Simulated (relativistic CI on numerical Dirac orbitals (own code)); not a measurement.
Method of calculation: Dirac-Coulomb-Breit CI, orbitals from a KLI potential per configuration, a model potential for QED, unscaled Slater integrals (own radial code, finite nucleus).

Configuration list (outside the closed core [Kr] 4d10 4f14): 5s²5p⁶5d⁵, 5s²5p⁶5d⁴5f, 5s²5p⁵5d⁶, 5s²5p⁶5d⁴5g, 5s²5p⁶5d⁴6s, 5s²5p⁵5d⁵5f, 5s5p⁶5d⁶, 5s²5p⁶5d³5f6s, 5s²5p⁶5d⁴6p, 5s²5p⁵5d⁵5g, 5s5p⁶5d⁵5f, 5s²5p⁶5d³6s6p, 5s²5p⁶5d⁴7s, 5s²5p⁶5d³6s², 5s²5p⁶5d²5f6s², 5s²5p⁶5d²5g6s², 5s²5p⁵5d³5f6s², 5p⁶5d⁷, 5p⁵5d⁸, 5p⁵5d⁷5f. Double excitations out of closed p, d and f shells are left out; levels of such configurations are missing from the list, as are those of other unlisted configurations, and high levels can miss mixing partners. These lack a partner that the ground configuration has and come out too high: 5s²5p⁵5d⁵5g.

At this charge energies of transitions that change n are usually good to better than 1 %, and those within a shell (Δn = 0) to a few per cent.

Outline of the computed level scheme of Og XLVI. Lowest level of each configuration: 5s²5p⁶5d⁵ ²D5/2 at 0.000 eV; 5s²5p⁶5d⁴5f ⁴G°5/2 at 232.226 eV; 5s²5p⁵5d⁶ ⁴G°11/2 at 240.549 eV.

Some strong electric-dipole decays among the lowest 45 levels: 5s²5p⁵5d⁶ ²P°3/2 → 5s²5p⁶5d⁵ ²D5/2 (8.6e+10 s⁻¹); 5s²5p⁵5d⁶ ⁴G°11/2 → 5s²5p⁶5d⁵ ²H11/2 (1.3e+10 s⁻¹); 5s²5p⁵5d⁶ ⁴F°9/2 → 5s²5p⁶5d⁵ ⁴G7/2 (9.3e+09 s⁻¹).

LS names give the leading component of a level, which can be under half, so a name can repeat, a term be missing and a line seem to break the LS rules.

The run behind this took 11 s of wall time on one thread of AMD EPYC 9R14 (Zen 4). The host was shared with other jobs, which can slow a run.
